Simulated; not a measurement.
Reactions of C$_{6}$H$_{12}$, SMILES `C/C=C(/C)CC`.

Gas-phase electronic energies from the program, PBE0-D4/def2-TZVP geometries. CCSD(T)/CBS is the MP2 limit (def2-TZVPP, def2-QZVPP) plus CCSD(T) − MP2 in def2-TZVPP, frozen cores. This one scheme is used for every species, atoms too. Double bonds are as drawn, so ΔE can hold a change between cis and trans. No spin–orbit coupling; open shells (•) take unrestricted orbitals. Spin–orbit coupling would lower the free atoms: a little for C. def2 core potentials past Kr. For I, In, Se outer-core shells are correlated without core-valence functions, so the limit isn't a true one: a few kJ/mol of doubt a bond, and 10 to 20 or more in all where bonds break to atoms. Scalar relativity is left out up to krypton. One conformer a species, not always the lowest.

Problem. Order these by ΔE at CCSD(T)/CBS, lowest first. (Estimate.)
A. `C/C=C(/C)CC` + `[F][In]([F])[SeH]` → `C[Se][In]([F])[F]` + `C/C=C\CC`
B. `C/C=C(/C)CC` + `C[SiH2][Se]C` → `CC[Se][SiH2]C` + `C/C=C\CC`
C. `C/C=C(/C)CC` + `[OH][AlH][I]` → `CC[O][AlH][I]` + `C/C=C/C`
D. `C/C=C(/C)CC` → `C=C(C)CC` + `[CH2]` (triplet)
E. `C/C=C(/C)CC` + H₂ → `C/C=C/C` + `CC`
F. `C/C=C(/C)CC` → 6 C• + 12 H•

Solution. E (-0.54 eV), B (+0.08 eV), A (+0.18 eV), C (+0.53 eV), D (+4.55 eV), F (+75.73 eV).

Largest T1 diagnostic: 0.015, for `[F][In]([F])[SeH]`.

Wall times of runs on species here (2 to 18 atoms): PBE0-D4/def2-TZVPP single point (13 runs), 0.05 to 8.5 s each on 2 to 4 threads, plus one NVIDIA H100 GPU for 2 of the runs; PBE0-D4/def2-TZVP vibrational analysis (10 runs), 0.15 s to 4.2 min each on 2 to 4 threads. They ran on various AMD EPYC, Arm Neoverse and Intel Xeon processors (where recorded). Some hosts and some GPUs were shared with other jobs. The program was a development build.
